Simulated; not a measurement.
Input (MP2/def2-TZVP):

Input:
```yaml
crystal:
  periodic: [false, false, false]
  atoms:
    - {symbol: B, position_ang: [-0.63997598, -0.46592118, -0.04260013]}
    - {symbol: Br, position_ang: [-0.74773772, 1.20691781, -0.91323489]}
    - {symbol: Br, position_ang: [0.83916286, -1.14035765, 0.91932062]}
basis:
  gaussian:
    orbitals: def2-TZVP
magnetization: {spin_polarized: true, initial_magnetization: 1}
correlation: {method: mp2, electrons: outside_noble_gas}
relax: {f_tol: 0.003, max_steps: 100}
```

End of the output:

```
integrals: 0.13 GiB planned
900 factors; integrals over basis functions are off by at most 2.8e-4 eV
mean field: 0.68 GiB planned
mean field -140670.11946339 eV, -5169.5315406481 hartree, gradient 1.9e-6 eV, S^2 0.757235; 1 other end points of the search recorded, 0 dependent functions left out
29 core orbitals not correlated
reference -140670.11946339 eV, -5169.5315406481 hartree; 9, 8 occupied and 89, 90 virtual orbitals, 900 factors
densities: 0.55 GiB planned
second order -10.65641981 eV of doubles, -0.00000000 eV of singles
the calculation of the forces begins
Total energy: -140680.77588320 eV, -5169.9231568527 hartree
Atom 0 at    -0.640108    -0.466017    -0.042609 Å, force     0.000035     0.000026     0.000002 eV/Å
Atom 1 at    -0.743128     1.200245    -0.907983 Å, force    -0.000048     0.000032    -0.000036 eV/Å
Atom 2 at     0.834685    -1.133588     0.914078 Å, force     0.000013    -0.000058     0.000034 eV/Å
Dipole moment:     0.068946     0.050195     0.004589 e Å
Checks for a lower state left out: cluster_reference
```

It need not be the lowest isomer of its formula.
